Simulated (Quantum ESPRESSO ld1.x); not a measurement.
Values are calculated unless marked as measured or tabulated.
Coulomb parameter of the 5f shell of the mendelevium ion Md2+ in the model configuration [Rn] 5f11 6d2, as a second difference U = [E(n + 0.25) + E(n - 0.25) - 2 E(n)] / (0.25)^2 with all orbitals relaxed. "Bare": the charge of the atom changes with n. "Screened": the 6d shell takes up the change at fixed total charge, which measures U(5f,5f) + U(6d,6d) - 2 U(5f,6d). Code: ld1.x of Quantum ESPRESSO 7.5. Model: scalar-relativistic Kohn-Sham, PBEsol, spin-unpolarised, spherical densities, point nucleus.

case	configuration	E - E(n) (eV)
start	[Rn] 5f11 6d2	0.000
bare +0.25	[Rn] 5f11.25 6d2	-7.045
bare -0.25	[Rn] 5f10.75 6d2	7.988
screened +0.25	[Rn] 5f11.25 6d1.75	-3.394
screened -0.25	[Rn] 5f10.75 6d2.25	3.611

U(bare) = 15.086 eV, U(screened by 6d) = 3.466 eV, against the Slater integral F0(5f,5f) = 24.490 eV with frozen orbitals.

Time and hardware: 5 timed runs behind this took 0.83 to 1 s of wall time each (median 0.9 s), on one thread of Intel Xeon at 2.6 GHz. The hosts were shared with other jobs.
